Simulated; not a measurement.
[closo-1-(CF3)B5H4]2- (CH₄B₅F₃²⁻). Charge -2, multiplicity 3. Geometry PBE0-D4/def2-SVPD, that of the charge -2 singlet; atoms count from 1.

Cartesian coordinates in Å:
```
B 0.832 -0.025 1.052
B 1.057 0.425 -0.708
B -0.437 0.157 -0.016
B 2.006 -0.723 0.072
B 0.441 -1.240 -0.260
H 0.892 0.272 2.242
H 1.380 1.245 -1.562
C -1.912 0.689 -0.069
F -2.554 0.590 -1.297
F -2.090 2.031 0.244
F -2.817 0.069 0.783
H 3.153 -1.136 0.114
H 0.049 -2.354 -0.596
```

A multiply charged anion in the gas phase is held together partly by the finite basis. The highest occupied level of the charge -2 triplet lies above zero (up to 4.54 eV). The electron is either unbound and held by the finite basis, or the level is raised by self-interaction error. At PBE0-D4/def2-TZVPD a singlet of charge -2 lies 1.97 eV below the triplet at the same geometry.

(1) Estimate the Mulliken populations from the PBE0/def2-TZVPD orbitals of the program.

(2) Where does the spin sit?

(3) And the Mayer bond orders between heavy atoms (over 0.3)?

Answers

(1) 
```csv
atom,charge (e),spin (α − β)
B1,-1.50,1.48
B2,-0.85,0.46
B3,0.05,-0.13
B4,1.61,-0.82
B5,-0.85,0.46
H6,-0.07,0.10
H7,-0.07,0.04
C8,0.60,0.25
F9,-0.27,-0.01
F10,-0.27,-0.01
F11,-0.27,-0.01
H12,-0.04,0.15
H13,-0.07,0.04
```
Mulliken values depend strongly on the basis. With diffuse functions, as here, like atoms can get unlike values, and bond orders can come out too low or too high.

(2) Summed by element: B 1.44, H 0.33, C 0.25, F -0.02, of 2 unpaired in all. Largest on single atoms: B1 1.48, B4 -0.82, B2 0.46.

(3) B1–B2 1.88 (1.83 Å); B1–B5 1.88 (1.83 Å); B1–C8 0.61 (3.05 Å); B2–B3 0.80 (1.67 Å); B2–B5 1.21 (1.83 Å); B3–B4 1.22 (2.60 Å); B3–B5 0.80 (1.67 Å); B3–C8 0.63 (1.57 Å); C8–F9 0.84 (1.39 Å); C8–F10 0.84 (1.39 Å); C8–F11 0.84 (1.39 Å).
